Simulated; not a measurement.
Input:

Input:
```yaml
crystal:
  periodic: [false, false, false]
  atoms:
    - {symbol: C, position_ang: [0.13459510, 0.88280256, -0.12377526]}
    - {symbol: C, position_ang: [-0.64385289, -0.38320902, 0.05517671]}
    - {symbol: C, position_ang: [0.87639144, -0.20467512, -0.04792324]}
    - {symbol: O, position_ang: [1.93944596, -0.85467765, -0.03429858]}
    - {symbol: H, position_ang: [-0.01122386, 1.93657918, -0.23525867]}
    - {symbol: H, position_ang: [-1.22503540, -0.80961247, -0.77936605]}
    - {symbol: H, position_ang: [-1.12723868, -0.61451469, 1.01870896]}
basis:
  gaussian:
    orbitals: def2-TZVP
hamiltonian:
  xc: b3lyp
  dispersion: d3bj
total_charge: -1
relax: {f_tol: 0.002, max_steps: 150}
```

### Question
What final total energy does it print?

### Answer
-191.36717 Eh (B3LYP-D3(BJ)/def2-TZVP). The basis has 142 functions. The run takes around 40 core-seconds (rough).
